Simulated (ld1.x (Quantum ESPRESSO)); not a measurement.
## Pseudopotential generation for Br (Z = 35): RRKJ, PBEsol, scalar-relativistic.

ld1.x (Quantum ESPRESSO) 7.5 input, shortened:

```
&input
   title='Br', zed=35., rel=1, dft='PBESOL', iswitch=3,
   config='[Ar] 3d10 4s2 4p4'
 /
 &inputp
   pseudotype=2, tm=.false., rho0=0.01, lloc=1,
   nlcc=.true., rcore=0.95
 /
3
4S  1  0   2.00   0.00  1.10  1.10  0.0
3D  3  2  10.00   0.00  0.95  0.95  0.0
4P  2  1   4.00   0.00  1.35  1.35  0.0
 &test
   configts(1)='3d10 4s2 4p4'
 /
```

(1) Does this generation succeed?

Results:

(1) No. ld1.x (Quantum ESPRESSO) 7.5 stopped with "compute_chi: n is too large": the Bessel-function wave could not be built (negative determinant in compute_phi), and the routine for χ then failed on it.

The calculation behind this lasted 0.12 s of wall time on one thread (processor not recorded).
